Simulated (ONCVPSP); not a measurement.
## How hard is this La (Z = 57) ONCV potential?

ONCVPSP 4.0.1 input, shortened (lines: element, Z, core and valence counts, functional; n l f; lmax; l rc ep ncon nbas qcut; lloc lpopt rc5 dvloc0; l nproj debl; icmod fcfact rcfact), LDA (Perdew-Wang 92), fully relativistic:

```
  La 57.00   10    3  -001012      upf
    1    0    2.00
    2    0    2.00
    2    1    6.00
    3    0    2.00
    3    1    6.00
    3    2   10.00
    4    0    2.00
    4    1    6.00
    4    2   10.00
    5    0    2.00
    5    1    6.00
    5    2    1.00
    6    0    2.00
    3
    0    3.45    0.00    3    8    1.70
    1    3.00    0.00    3    7    4.30
    2    3.30    0.00    4    7    4.70
    3    2.65    0.10    3    6    4.80
    4    5    1.80    0.00
    0    2    2.70
    1    1    0.50
    2    1    3.00
    3    2    1.40
    3    1.75    1.45
```

Open shells are filled in proportion to 2j + 1.

In the f channel the program set the typed energies aside and used -0.164, 1.236 Ha (j = l + 1/2; the other j can differ).

Problem. For each optimised wave give the share of its norm inside rc, the residual kinetic energy above qcut (Ha) and the cutoffs (Ha) for errors of 10, 1, 0.1 and 0.01 mHa per electron.

Solution.

```json
{"wave": "6s", "norm inside rc": "0.281", "residual KE": "8.0e-04", "10 mHa": "0.7", "1 mHa": "1.5", "0.1 mHa": "5.4", "0.01 mHa": "15.7"}
{"wave": "s projector 2", "norm inside rc": "0.210", "residual KE": "4.8e-01", "10 mHa": "15.1", "1 mHa": "25.4", "0.1 mHa": "50.3", "0.01 mHa": "not reached"}
{"wave": "5p j=3/2", "norm inside rc": "0.951", "residual KE": "3.4e-08", "10 mHa": "3.8", "1 mHa": "5.1", "0.1 mHa": "6.2", "0.01 mHa": "7.1"}
{"wave": "5p j=1/2", "norm inside rc": "0.964", "residual KE": "7.9e-08", "10 mHa": "4.2", "1 mHa": "5.5", "0.1 mHa": "6.7", "0.01 mHa": "7.7"}
{"wave": "5d j=5/2", "norm inside rc": "0.662", "residual KE": "3.4e-08", "10 mHa": "4.2", "1 mHa": "5.9", "0.1 mHa": "7.4", "0.01 mHa": "8.6"}
{"wave": "5d j=3/2", "norm inside rc": "0.681", "residual KE": "4.2e-08", "10 mHa": "4.3", "1 mHa": "6.1", "0.1 mHa": "7.5", "0.01 mHa": "8.7"}
{"wave": "f projector 1 j=7/2", "norm inside rc": "0.960", "residual KE": "5.0e-03", "10 mHa": "11.1", "1 mHa": "23.0", "0.1 mHa": "50.7", "0.01 mHa": "not reached"}
{"wave": "f projector 2 j=7/2", "norm inside rc": "0.310", "residual KE": "6.2e-02", "10 mHa": "25.0", "1 mHa": "38.1", "0.1 mHa": "70.9", "0.01 mHa": "not reached"}
{"wave": "f projector 1 j=5/2", "norm inside rc": "0.962", "residual KE": "5.1e-03", "10 mHa": "11.2", "1 mHa": "23.0", "0.1 mHa": "50.9", "0.01 mHa": "not reached"}
{"wave": "f projector 2 j=5/2", "norm inside rc": "0.311", "residual KE": "6.3e-02", "10 mHa": "25.1", "1 mHa": "38.2", "0.1 mHa": "71.2", "0.01 mHa": "not reached"}
```

The occupied waves need 6.1 Ha and 7.5 Ha for 1 and 0.1 mHa. The cutoffs count occupied waves only; projector 2 of the f channel, the hardest unoccupied one, needs 38 Ha at the loose tolerance. Note: ghosts flagged at negative energy: s at -22.8 eV; GHOST(+) flagged for s at 73.9 eV. A true bound ghost makes a file unfit for plane-wave use.

Run time: the ONCVPSP run behind this took 7.5 s (wall time) on one thread (processor not recorded).
